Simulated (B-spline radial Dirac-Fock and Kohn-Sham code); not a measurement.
## Two-hole binding energies of Pu

System: the free plutonium atom in the configuration [Rn] 5f7 7s1 (an excited configuration).

Method: multi-electron Dirac-Fock with separately optimised hole states, Breit and Lamb-shift corrections added in first order. Computed with a B-spline atomic structure program. U is the two-hole binding energy less the two single-hole energies, the effective repulsion of the holes after relaxation. Each two-hole energy is an average over J within one jj subconfiguration.

| holes | E(a) (eV) | E(b) (eV) | E(ab) (eV) | U (eV) |
| --- | --- | --- | --- | --- |
| 1s⁻¹ 2p3/2⁻¹ | 121778.6 | 18053.1 | 140286.7 | 455.0 |
| 2s⁻² | 23110.3 | 23110.3 | 46547.5 | 326.9 |
| 2p1/2⁻² | 22263.6 | 22263.6 | 44966.0 | 438.8 |
| 2s⁻¹ 3p1/2⁻¹ | 23110.3 | 5554.3 | 28803.5 | 138.9 |
| 2s⁻¹ 3d5/2⁻¹ | 23110.3 | 3775.9 | 27014.4 | 128.3 |
| 2p1/2⁻¹ 3p3/2⁻¹ | 22263.6 | 4570.3 | 26960.2 | 126.3 |
| 2p3/2⁻¹ 3s⁻¹ | 18053.1 | 5937.4 | 24115.9 | 125.4 |
| 3p3/2⁻² | 4570.3 | 4570.3 | ? | ? |
| 3d3/2⁻¹ 3d5/2⁻¹ | 3970.6 | 3775.9 | 7845.6 | 99.1 |
| 3d5/2⁻² | 3775.9 | 3775.9 | 7647.5 | 95.8 |
| 4d3/2⁻² | 849.7 | 849.7 | 1732.6 | 33.2 |
| 5p1/2⁻¹ 5p3/2⁻¹ | 283.3 | 220.9 | 520.3 | 16.1 |
| 5p3/2⁻² | 220.9 | 220.9 | 457.8 | 16.0 |
| 5d5/2⁻² | 105.6 | 105.6 | 226.0 | 14.7 |

Question: Give the missing two-hole energy and U.

Answer: E(ab) = 9222.2 eV and U = 81.6 eV.
